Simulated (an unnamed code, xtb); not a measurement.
# Relative energy of two isomers of C2H9NOSi3

We compare X, `N#C[SiH2]C[SiH2]O[SiH3]`, a singlet, with Y, `C[Si@@H](O[SiH3])[SiH2]C#N`, a singlet. Both are isolated molecules in the gas phase, relaxed with B3LYP/def2-SVP, each in the lowest conformer that the search found.

Question: Estimate E(Y) − E(X) at the level CCSD(T)/def2-SVP + ΔMP2/def2-TZVPP.

Answer: Calculated at CCSD(T)/def2-SVP + ΔMP2/def2-TZVPP: E(Y) − E(X) = +15.8 kJ/mol, so structure X lies lower.

Level by level:

```csv
level,geometry,E(Y) − E(X) (kJ/mol),departure from the last row (kJ/mol),"job, with rough time for the two"
GFN2-xTB,GFN2-xTB,+23.2,+7.3,optimisation
HF/STO-3G,GFN2-xTB,−14.2,−30.0,"single point, 0.52 s"
r2SCAN-D4/def2-SVP,GFN2-xTB,+17.5,+1.7,"single point, 5.7 s"
B3LYP/def2-SVP,B3LYP/def2-SVP,+6.5,−9.4,"optimisation, 3.9 min"
HF/def2-SVP,B3LYP/def2-SVP,+19.7,+3.9,part of the CCSD(T) run
MP2/def2-SVP,B3LYP/def2-SVP,+21.7,+5.9,part of the CCSD(T) run
CCSD(T)/def2-SVP,B3LYP/def2-SVP,+16.2,+0.4,single point
CCSD(T)/def2-SVP + ΔMP2/def2-TZVPP,B3LYP/def2-SVP,+15.8,,"single point, 1.7 min"
```

As drawn, Y has 1 Si–Si, 1 C–H in place of 1 C–Si, 1 Si–H.

HF/STO-3G puts the two in the other order. The largest departure from CCSD(T)/def2-SVP + ΔMP2/def2-TZVPP is that of HF/STO-3G, 30.0 kJ/mol. The last row adds to CCSD(T) the change of the MP2 difference between the two basis sets, here −0.4 kJ/mol.

With thermal terms from frequencies at re-optimised GFN2-xTB minima (ideal gas, soft modes damped towards free rotors, one conformer each, 298.15 K, 1 atm): the zero-point term adds +4.4 kJ/mol; ΔH is +22.1 and ΔG +16.7 kJ/mol.

The correlated steps freeze 19 core orbitals. Mirror images aren't counted in ΔG. Codes used: unnamed code, xtb 6.7.1; the last row on 4 threads of Arm Neoverse V1 on a shared host.
